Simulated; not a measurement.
Ca, configuration [Ar] 4s2 (the NIST ground configuration).

Method: non-relativistic Kohn-Sham, TPSS, spin-unpolarised, spherical densities, point nucleus; meta-GGA in the generalised Kohn-Sham scheme; computed with a radial shooting solver on a logarithmic mesh with Libxc functionals.

Energy parts (Ry):
total: -1355.17306
kinetic: 1353.81522
electron-nucleus: -3207.46871
Hartree: 570.55369
exchange-correlation: -72.07326

Orbitals (lengths in bohr, moments of r in powers of bohr):
| orbital | occ. | eigenvalue (Ry) | <1/r> |
|---|---|---|---|
| 1s | 2 | -289.4967 | 19.54 |
| 2s | 2 | -30.35805 | 4.012 |
| 2p | 6 | -24.65354 | 3.934 |
| 3s | 2 | -3.49081 | 1.198 |
| 3p | 6 | -2.08914 | 1.074 |
| 4s | 2 | -0.27735 | 0.3125 |
| 3d | 0 | -0.14064 | 0.6270 |
| 4p | 0 | -0.10422 | 0.2363 |

The highest occupied level is 4s at -3.774 eV. For comparison, the ionisation energy in NIST's Atomic Spectra Database is 6.113 eV (measured). In exact Kohn-Sham theory the highest level is minus the ionisation energy, but local and semilocal functionals leave it too shallow, through self-interaction and a potential that decays too fast; potentials with the right tail come closer. The density falls to 0.001 e/bohr^3 at r = 5.14 bohr. Summed over all electrons, <r^2> = 53.69 bohr^2, which gives a Langevin (diamagnetic) susceptibility term of -42.5 x 10^-6 cm^3/mol. The electron density at the nucleus is 5325 e/bohr^3. Virial ratio -V/T = 2.00100.

The run behind this needed 0.05 s of wall time on one thread (processor not recorded).
